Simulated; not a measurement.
The magnesium ion Mg+, configuration [Ne] 3s1.

Method: non-relativistic Kohn-Sham, r2SCAN, spin-polarised, spherical densities, point nucleus; open shells are filled with parallel spins first; meta-GGA in the generalised Kohn-Sham scheme; computed with a radial shooting solver on a logarithmic mesh with Libxc functionals.

Energy parts (eV):
part                      energy
total                  -5436.114
kinetic                 5427.052
electron-nucleus      -12929.009
Hartree                 2507.971
exchange-correlation    -442.128

Orbitals (lengths in bohr, moments of r in powers of bohr; <r^-3> diverges for s and p1/2):
| orbital | occ. | eigenvalue (eV) | <r^-3> |
|---|---|---|---|
| 1s up | 1 | -1275.466 | - |
| 1s down | 1 | -1275.382 | - |
| 2s up | 1 | -91.6091 | - |
| 2s down | 1 | -91.5241 | - |
| 2p up | 3 | -57.0718 | 25.44 |
| 2p down | 3 | -56.9400 | 25.46 |
| 3s up | 1 | -12.0532 | - |
| 3p up | 0 | -7.3792 | 1.228 |

The highest occupied level is 3s up at -12.053 eV. For comparison, the ionisation energy in NIST's Atomic Spectra Database is 15.035 eV (measured). In exact Kohn-Sham theory the highest level is minus the ionisation energy, but local and semilocal functionals leave it too shallow, through self-interaction and a potential that decays too fast; potentials with the right tail come closer. The spin density at the nucleus is 2.210 e/bohr^3 (1s 0.073, 2s 0.081, 3s 2.056), a Fermi contact field of 116 T. The density falls to 0.001 e/bohr^3 at r = 3.82 bohr. The electron density at the nucleus is 1094 e/bohr^3. Spin moment in Bohr magnetons: 1.

The run behind this needed 0.08 s of wall time on one thread (processor not recorded).
